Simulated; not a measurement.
All-electron atom: the palladium ion Pd2+ in [Kr] 4d8 (the NIST ground configuration). All-electron calculation, scalar-relativistic Kohn-Sham, PBEsol, spin-polarised, spherical densities, point nucleus; open shells are filled with parallel spins first (spin-orbit coupling, left out, can overturn this in heavy ions). Program: a radial shooting solver on a logarithmic mesh with Libxc functionals.

Normalised radial functions P(r) = r R(r), r in bohr:

r         4s down    5s up
0.005181   0.1690   0.0590
0.005984   0.1857   0.0649
0.00691    0.2025   0.0707
0.007981   0.2190   0.0765
0.009143   0.2336   0.0816
0.01056    0.2471   0.0863
0.01219    0.2574   0.0899
0.01408    0.2631   0.0919
0.01614    0.2628   0.0918
0.01863    0.2544   0.0888
0.02152    0.2359   0.0823
0.02485    0.2052   0.0716
0.0287     0.1606   0.0559
0.03289    0.1048   0.0364
0.03798    0.0314   0.0107
0.04386   -0.0550  -0.0195
0.05065   -0.1502  -0.0528
0.05803   -0.2419  -0.0848
0.06702   -0.3314  -0.1159
0.0774    -0.4005  -0.1399
0.08939   -0.4347  -0.1515
0.1024    -0.4221  -0.1466
0.1183    -0.3511  -0.1211
0.1366    -0.2173  -0.0735
0.1578    -0.0283  -0.0067
0.1807     0.1815   0.0669
0.2087     0.4034   0.1438
0.2411     0.5806   0.2036
0.2784     0.6665   0.2293
0.3189     0.6308   0.2105
0.3683     0.4551   0.1405
0.4254     0.1525   0.0264
0.4913    -0.2304  -0.1118
0.5674    -0.6238  -0.2435
0.65      -0.9368  -0.3316
0.7507    -1.1475  -0.3587
0.867     -1.2037  -0.3021
1.001     -1.1141  -0.1649
1.147     -0.9341   0.0191
1.325     -0.6984   0.2391
1.53      -0.4690   0.4477
1.767     -0.2818   0.6109
2.024     -0.1561   0.7016
2.338     -0.0736   0.7207
2.7       -0.0299   0.6665
3.118     -0.0103   0.5586
3.573     -0.0032   0.4314
4.126     -0.0007   0.2950
4.765     -0.0001   0.1785
5.503     0.0000   0.0942
6.305     0.0000   0.0449
7.281     0.0000   0.0174
8.409     0.0000   0.0056

4s down: eigenvalue -109.60 eV, 3 radial nodes at r = 0.0401, 0.161, 0.452 bohr, <r> = 0.942 bohr, 90 % of the charge inside 1.37 bohr. 5s up (empty): eigenvalue -20.498 eV, 4 radial nodes at r = 0.0401, 0.160, 0.438, 1.13 bohr, <r> = 2.57 bohr, 90 % of the charge inside 3.73 bohr.

The calculation behind this took 0.27 s of wall time on one thread (processor not recorded).
